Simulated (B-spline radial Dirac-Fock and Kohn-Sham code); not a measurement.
## Kohn-Sham estimates against Dirac-Fock for the levels of Pa⁵²⁺

System: protactinium as Pa⁵²⁺ in the configuration 1s2 2s2 2p6 3s2 3p6 3d10 4s2 4p6 4d3.

The density-functional columns are spherical, spin-unpolarised Dirac-Kohn-Sham results without Breit or QED terms: −ε is minus the orbital energy of the initial state and ΔSCF the difference of two total energies. The reference in the last column comes from ΔSCF Dirac-Fock with Breit, self-energy and vacuum polarisation, finite nucleus, configuration average. All numbers are from an atomic code on a B-spline grid, in eV; a selection of levels is shown. The Kohn-Sham columns are given as differences from the reference. For the 1s level of heavy atoms much of the gap between ΔSCF and the reference is the Breit and QED part, -711.0 eV here; for other levels the error of the functional can be larger.

```csv
level,LDA −ε − DF,LDA ΔSCF − DF,Dirac-Fock
K,-87.0,+705.8,115371.7
L1,-214.6,-34.4,23883.0
L2,-143.5,+82.3,23086.2
L3,-181.5,+2.2,19499.3
M1,-134.8,-61.1,8039.1
M2,-109.5,-31.1,7687.6
M3,-108.2,-37.9,6830.1
M4,-78.7,+2.4,6286.1
M5,-81.6,-3.2,6112.4
N1,-55.4,-16.9,3717.3
N2,-35.1,+4.1,3551.7
N3,-37.7,-1.6,3273.1
"N4,5",-32.3,+4.9,3008.3
```

Values without a named source are computed, but for edge energies of neutral atoms, which are taken from tables.
